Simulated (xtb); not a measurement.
C₄H₁₀Sb, doublet, geometry from GFN2-xTB (the spin is typed, not shown lowest); xtb with GFN2-xTB.

This input is right and runs as meant.

xtb was given this input:
```
$ xtb mol.xyz --gfn 2 --chrg 0 --uhf 1 --json

# file mol.xyz
15

Sb     0.69795184     0.22099115     0.17324358
C     -0.97707771    -0.60323738     1.35141399
C     -1.09839577    -2.10555151     1.20328085
H     -1.88914187    -0.11172102     1.01763682
H     -0.81080658    -0.33758433     2.39354113
H     -0.19955431    -2.60306815     1.56347303
H     -1.24709769    -2.38339216     0.16131483
H     -1.94675887    -2.48108930     1.77591681
C     -0.45619637     0.14942256    -1.70717713
C     -1.42581751     1.30631470    -1.82983375
H     -0.98885328    -0.79953306    -1.73200443
H      0.25381004     0.16122358    -2.53179720
H     -0.89468298     2.25660190    -1.83508144
H     -2.12972381     1.31419564    -0.99949967
H     -1.99781017     1.23212797    -2.75502631
```

It converges to -15.83844 Eh.

Edit:
```diff
-$ xtb mol.xyz --gfn 2 --chrg 0 --uhf 1 --json
+$ xtb mol.xyz --gfn 3 --chrg 0 --uhf 1 --json
```

### Question
Predict the outcome of the edited job.

### Answer
--gfn 3 names no method. The program accepts it and gives the same energy as the correct input, -15.83844 Eh, so here the slip does no harm.

Edit:
```diff
-$ xtb mol.xyz --gfn 2 --chrg 0 --uhf 1 --json
+$ xtb mol.xyz --gfn 2 --chrg 0 --uhf 1 --optimise --json
```

### Question
Predict the outcome of the edited job.

### Answer
An option is misspelt. The program ignores the option; the run is otherwise unchanged.

Edit:
```diff
 15
-
```

### Question
What does the program do after this edit?

### Answer
The XYZ file lacks its comment line. The program stops before any SCF cycle: `-1- Error: Atom number missmatch in xyz file`.

Edit:
```diff
-H     -1.88914187    -0.11172102     1.01763682
+H    -1,88914187   -0.11172102    1.01763682
```

### Question
What happens when this is run?

### Answer
A coordinate of atom 4 has a decimal comma. The run ends without an error, but with the wrong result: -15.25752 Eh against -15.83844 Eh for the correct input (364.5 kcal/mol). Signs: gap 3.09 eV in place of 3.06 eV; gradient norm 2.847 Eh/bohr in place of 0.000 Eh/bohr.
